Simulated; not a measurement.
The numbers below are computed, except where a source is named.
Neutral hassium, configuration [Rn] 5f14 6d6 7s2.

Level of theory: scalar-relativistic Kohn-Sham, PBE, spin-unpolarised, spherical densities, point nucleus; hard spherical wall at 8 bohr (a radial shooting solver on a logarithmic mesh with Libxc functionals).

Energy parts (hartree):
part                        energy
total                  -42624.9637
kinetic                 55473.8257
electron-nucleus      -112803.7136
Hartree                 15342.6675
exchange-correlation     -637.7433

Orbitals (lengths in bohr, moments of r in powers of bohr; r(max) is where P^2 peaks):
orbital  occ.  eigenvalue (hartree)    r(max)
1s          2             -6437.071  0.005744
2s          2             -1287.322   0.03662
2p          6             -985.7025   0.03347
3s          2             -341.0970    0.1055
3p          6             -260.3240    0.1133
3d         10             -208.6463   0.09361
4s          2             -95.18810    0.2340
4p          6             -69.07575    0.2598
4d         10             -49.38919    0.2624
4f         14             -30.55052    0.2220
5s          2             -23.59697    0.4692
5p          6             -15.03611    0.5348
5d         10              -8.01160    0.5904
6s          2              -3.87542    0.9495
6p          6              -1.72628     1.160
5f         14              -1.57134    0.6696
7s          2              -0.28230     2.341
6d          6              -0.18427     1.595
7p          0              -0.01885     3.561
7d          0               0.18363     5.284
6f          0               0.26607     5.281

The highest occupied level is 6d at -5.014 eV. The density falls to 0.001 e/bohr^3 at r = 4.62 bohr. Summed over all electrons, <r^2> = 82.53 bohr^2, which gives a Langevin (diamagnetic) susceptibility term of -65.4 x 10^-6 cm^3/mol. The pressure on the wall is 0.104 GPa.

Cost: the calculation behind this took 0.24 s (wall time) on one thread (processor not recorded).
